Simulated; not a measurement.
Isolated molecules relaxed with PBE0-D4/def2-TZVP; ΔE leaves out vibrations. CBS: MP2 limit from def2 TZ/QZ plus the TZ coupled-cluster correction, frozen cores. This one scheme is used for every species. Functionals use def2-TZVPP. HSE06 is defined as in plane-wave codes. One conformer a species, not always the lowest.

Consider the ligand exchange at the Si–O bond: `CCO[SiH2]OC` + CH₃SH → `CO[SiH2]SC` + ethanol.

`CCO[SiH2]OC`:

Z-matrix (Å, degrees):
```
C
C 1 1.508
H 1 1.093 2 110.4
H 1 1.092 2 110.6 3 120.1
H 1 1.092 2 110.5 3 -120.0
O 2 1.417 1 109.5 3 179.0
H 2 1.098 1 110.3 3 -59.8
H 2 1.097 1 110.4 3 58.5
Si 6 1.636 2 123.7 1 161.0
O 9 1.637 6 113.7 2 67.0
H 9 1.483 6 110.5 2 -49.9
H 9 1.483 6 104.5 2 -172.6
C 10 1.409 9 123.4 6 66.1
H 13 1.097 10 111.7 9 45.9
H 13 1.095 10 111.2 9 -75.3
H 13 1.091 10 108.4 9 165.3
```

CH₃SH:

Z-matrix (Å, degrees):
```
C
S 1 1.806
H 1 1.089 2 111.5
H 1 1.089 2 111.5 3 -123.8
H 1 1.090 2 106.2 3 118.1
H 2 1.342 1 97.1 3 61.9
```

`CO[SiH2]SC`:

Z-matrix (Å, degrees):
```
C
O 1 1.411
H 1 1.091 2 108.1
H 1 1.095 2 111.3 3 119.6
H 1 1.096 2 111.3 3 -119.2
Si 2 1.640 1 123.0 3 -177.4
S 6 2.121 2 113.3 1 60.5
H 6 1.487 2 111.6 1 -56.7
H 6 1.481 2 104.2 1 -178.7
C 7 1.818 6 99.4 2 64.5
H 10 1.089 7 111.1 6 -61.5
H 10 1.089 7 106.9 6 179.6
H 10 1.090 7 110.8 6 60.9
```

`CCO`:

Z-matrix (Å, degrees):
```
C
C 1 1.513
H 1 1.092 2 110.6
H 1 1.093 2 110.8 3 120.4
H 1 1.095 2 111.1 3 -120.1
O 2 1.413 1 112.9 3 56.8
H 2 1.099 1 110.2 3 -178.8
H 2 1.093 1 110.3 3 -60.9
H 6 0.961 2 108.2 1 58.8
```

CCSD(T)/CBS gives +10.3 kcal/mol.

**Question.** Another level gave +7.8 kcal/mol. Which?
A. HSE06-D4/def2-TZVPP
B. ωB97X-V/def2-TZVPP
C. r2SCAN/def2-TZVPP
D. HF/def2-TZVPP

**Answer.** A. HSE06-D4 7.8, ωB97X-V 10.5, r2SCAN 9.5, HF/def2-TZVPP 14.9 kcal/mol.

Largest T1 diagnostic among the species: 0.011.

Leaving LDA and LC-ωPBE aside and taking each functional with its dispersion term where it has one, the values, not all of them listed here, spread over 5.7 kcal/mol, from revPBE-D4 to CAM-B3LYP-D4. LDA lies +0.8 kcal/mol from PBE without D4. In def2-TZVPP, CCSD(T) changes the Hartree–Fock value by −3.7 kcal/mol (the triples alone add −0.8 kcal/mol) and MP2 changes it by −4.5 kcal/mol.

CCSD(T)/CBS has its own doubt, a few kJ/mol and more with outer-core shells, so smaller differences from it don't rank the levels.

Wall-clock times of runs on species here (6 to 16 atoms): revPBE-D4/def2-TZVPP single point (4 runs), 0.3 to 11 s each on 2 to 4 threads, plus one NVIDIA H100 GPU for 2 of the runs; B3LYP-D4/def2-TZVPP single point (4 runs), 0.5 to 11 s each on 2 to 4 threads, plus one NVIDIA H100 GPU for 2 of the runs; wB97X-V/def2-TZVPP single point (4 runs), 0.9 to 16 s each on 2 to 4 threads, plus one NVIDIA H100 GPU for 2 of the runs; PBE0-D4/def2-TZVP vibrational analysis (4 runs), 7.5 s to 2.5 min each on 2 to 4 threads, plus one NVIDIA H100 GPU for 2 of the runs. They ran on AMD EPYC 7R13 or Intel Xeon 6975P-C (where recorded). Some hosts and some GPUs were shared with other jobs. The program was a development build.
